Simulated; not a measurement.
Cd V, 44 electrons, occupied as [Ar] 3d10 4s2 4p5.75 4d8 4f0.25 (fractional occupations, a model configuration). Method: scalar-relativistic Kohn-Sham, SCAN, spin-unpolarised, spherical densities, finite nucleus; meta-GGA in the generalised Kohn-Sham scheme; Fermi nuclear charge, rms radius 4.6087 fm; computed with a radial shooting solver on a logarithmic mesh with Libxc functionals.

Normalised radial functions P(r) = r R(r), r in bohr:

r              3s      3d       4s
0.001875   0.1940  0.0000   0.0850
0.002911   0.2777  0.0001   0.1216
0.004485   0.3829  0.0003   0.1677
0.006963   0.5049  0.0011   0.2211
0.01081    0.6099  0.0036   0.2667
0.01679    0.6246  0.0120   0.2724
0.02586    0.4363  0.0374   0.1883
0.04015   -0.0632  0.1112  -0.0328
0.06234   -0.7562  0.2979  -0.3348
0.09603   -1.0559  0.6749  -0.4464
0.1491    -0.2234  1.2529  -0.0348
0.2315     1.3554  1.7217   0.6207
0.3595     1.8466  1.5726   0.4103
0.5537     0.9047  0.8376  -0.7538
0.8597     0.1495  0.2098  -1.2352
1.335      0.0061  0.0188  -0.5814
2.056      0.0000  0.0004  -0.0916
3.193      0.0000  0.0000  -0.0031
4.957      0.0000  0.0000  0.0000
7.697      0.0000  0.0000  0.0000

3s: eigenvalue -803.02 eV, 2 radial nodes at r = 0.0384, 0.159 bohr, <r> = 0.357 bohr, 90 % of the charge inside 0.526 bohr. 3d: eigenvalue -455.54 eV, 0 radial nodes, <r> = 0.334 bohr, 90 % of the charge inside 0.528 bohr. 4s: eigenvalue -165.21 eV, 3 radial nodes at r = 0.0381, 0.152, 0.425 bohr, <r> = 0.872 bohr, 90 % of the charge inside 1.26 bohr.

The calculation behind this took 0.1 s on one thread (processor not recorded).
